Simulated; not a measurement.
Reaction (ligand exchange at the Si–C bond): `N[SiH2][CH2][GeH3]` + `[NH2][GeH2][OH]` → `N[SiH2][O][GeH2][NH2]` + `[CH3][GeH3]`

Computed with an electronic-structure code on PBE0-D4/def2-TZVP structures; ΔE is electronic, products minus reactants. CCSD(T)/CBS adds triple-zeta CCSD(T) − MP2 to the extrapolated MP2 energy (def2 sets, frozen cores). Functionals use def2-TZVPP. B3LYP here is the variant with VWN-RPA as its local correlation; programs differ in this. For Ge outer-core shells are correlated without core-valence functions, which leaves a few kJ/mol of doubt a bond. Scalar relativity is left out up to krypton. Each species was taken in one conformer, which may not be the lowest.

(1) Is it downhill or uphill in electronic energy at CCSD(T)/CBS, and by how much? (An estimate is asked.)

(2) What do these levels give: PBE0-D4, B3LYP-D4, PBE, r2SCAN, PBE0, SCS-MP2/def2-TZVPP? (Estimate.)

Largest T1 diagnostic among the species: 0.011.

## Answers

(1) Computed: Downhill: ΔE = -30.4 kcal/mol.

(2) The calculation gave: PBE0-D4 -29.2, B3LYP-D4 -31.8, PBE -28.1, r2SCAN -30.9, PBE0 -29.0, SCS-MP2/def2-TZVPP -32.0 kcal/mol.

In def2-TZVPP, CCSD(T) changes the Hartree–Fock value by +3.5 kcal/mol (the triples alone add +0.4 kcal/mol) and MP2 changes it by +3.5 kcal/mol. From PBE to PBE0 (25 % exact exchange), in def2-TZVPP and without D4, ΔE moves by −0.9 kcal/mol.

Wall times of runs on species here (8 to 13 atoms): PBE0-D4/def2-TZVPP single point (4 runs), 2.4 to 3.4 s each on 2 to 4 threads, plus one NVIDIA H100 GPU for one of the runs; PBE0-D4/def2-TZVP vibrational analysis (2 runs), 84 to 89 s each on 2 threads. They ran on various AMD EPYC and Arm Neoverse processors (where recorded). Some hosts and some GPUs were shared, and the program was a development build.
